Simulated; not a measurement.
Species: Mt0.8+. Configuration: [He] 2s2 2p5.2 3s2 3p6 3d10 4s2 4p6 4d10 4f14 5s2 5p6 5d10 5f14 6s2 6p6 6d7 7s2 (fractional occupations, a model configuration). All-electron calculation, Dirac Kohn-Sham, PBE, spin-unpolarised, spherical densities, finite nucleus; open shells are shared between the two j in proportion to 2j + 1; Fermi nuclear charge, rms radius 6.02 fm (estimated from 0.836 A^(1/3) + 0.57 fm). Program: a radial shooting solver on a logarithmic mesh with Libxc functionals.

Normalised radial functions P(r) = r R(r) (large component), r in bohr:

```
   r/bohr * 7s1/2 (the largest magnitude, 0.735, reaches the edge; | marks zero)
0.0008599                             | *
 0.001368                             | *
 0.002175                             | *
 0.003459                             | *
 0.005501                             | *
  0.00875                             |*
  0.01392                            *|
  0.02231                          *  |
  0.03548                          *  |
  0.05643                             | *
  0.08975                             |    *
   0.1427                          *  |
    0.227                         *   |
    0.361                             |        *
   0.5788                         *   |
   0.9206                 *           |
    1.464                             |              *
    2.329                             |                          *
    3.703                             |             *
     5.89                             | *
```

7s1/2: eigenvalue -14.949 eV, 6 radial nodes at r = 0.0108, 0.0470, 0.122, 0.263, 0.537, 1.17 bohr, <r> = 2.52 bohr, 90 % of the charge inside 3.65 bohr.

Time and hardware: the calculation behind this took 0.26 s (wall time) on one thread (processor not recorded).
